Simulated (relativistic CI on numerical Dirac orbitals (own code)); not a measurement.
**At6+: sensitivity of the levels to the model**

Base calculation: Dirac-Coulomb-Breit CI, separate exchange-only KLI orbitals for each configuration, QED by a radiative potential, unscaled Slater integrals.

CI space (outside the closed core [Xe] 4f14): 5d10 6s, 5d10 6p, 5d10 6d, 5d9 6s2, 5d10 6f, 5d10 5f, 5d9 6s 5f, 5d10 6g, 5d10 7s, 5d9 6s 6p, 5d10 7p, 5d9 6s 5g, 5d10 7d, 5d10 8s, 5d10 5g, 5d10 8p, 5d10 8d, 5d9 6s 7s, 5d9 6s 6d, 5d9 6s 7p, 5d9 6s 6f. Double excitations out of closed p, d and f shells are left out; levels of such configurations are missing from the list, as are those of other unlisted configurations, and high levels can miss mixing partners.

Variants: (1) P86 correlation estimate; (2) QED terms removed; (3) Breit term removed. Shifts of the energy above 5d10 6s 2S_1/2, in cm⁻¹, for the lowest level and the first level of each name with at least 55 % of one term (blank where a level changes its place among those of its configuration and J or its character, or is not in the variant):

| Level | Base | Δ(1) | Δ(2) | Δ(3) |
| --- | --- | --- | --- | --- |
| 5d10 6s 2S_1/2 | 0 | 0 | 0 | 0 |
| 5d10 6p 2P°_1/2 | 104164 | +2164 | +616 | -236 |
| 5d10 6p 2P°_3/2 | 147066 | +2165 | +592 | +269 |
| 5d9 6s2 2D_5/2 | 231027 | +3880 | -803 | -434 |
| 5d9 6s2 2D_3/2 | 262695 | +3879 | -866 | +239 |
| 5d10 5f 2F°_5/2 | 287828 | +723 | +687 | +820 |
| 5d10 5f 2F°_7/2 | 288413 | +697 | +684 | +925 |
| 5d10 6d 2D_3/2 | 292723 | +3808 | +671 | +490 |
| 5d10 6d 2D_5/2 | 298223 | +3807 | +674 | +592 |
| 5d9 6s 6p 4P°_5/2 | 313701 | +5591 | -183 | -869 |
| 5d10 7s 2S_1/2 | 326795 | +3101 | +434 | +444 |
| 5d9 6s 6p 4F°_3/2 | 347537 | +5591 | -257 | -209 |
| 5d9 6s 6p 4F°_9/2 | 358170 | +5591 | -208 | -343 |
| 5d9 6s 6p 4D°_1/2 | 360261 | +5525 | -229 | -157 |

At this charge configurations can still be misplaced by up to about 7 % of their energy. Levels and lines within the n = 5 or 6 shells can be off by up to 10 % or somewhat more, and those that change n by about 2 %, since core polarisation is missing. Levels that differ in their count of f electrons can be misplaced by several ten thousand cm⁻¹, since the correlation energy of f electrons is missing or only estimated; rates across such gaps can be off by orders of magnitude.

Ionisation energy from the two ground configurations alone: base 85.06 eV; P86 correlation estimate 86.03 eV; QED terms removed 85.14 eV; Breit term removed 85.12 eV. The NIST ASD value (theoretical) is 85.1 eV.

LS names give the leading component of a level, which can be under half, so a name can repeat, a term be missing and a line seem to break the LS rules.

Timing: 4 timed runs behind this needed 2.2 to 2.4 s of wall time each, on one thread of Arm Neoverse V1. The hosts were shared with other jobs.
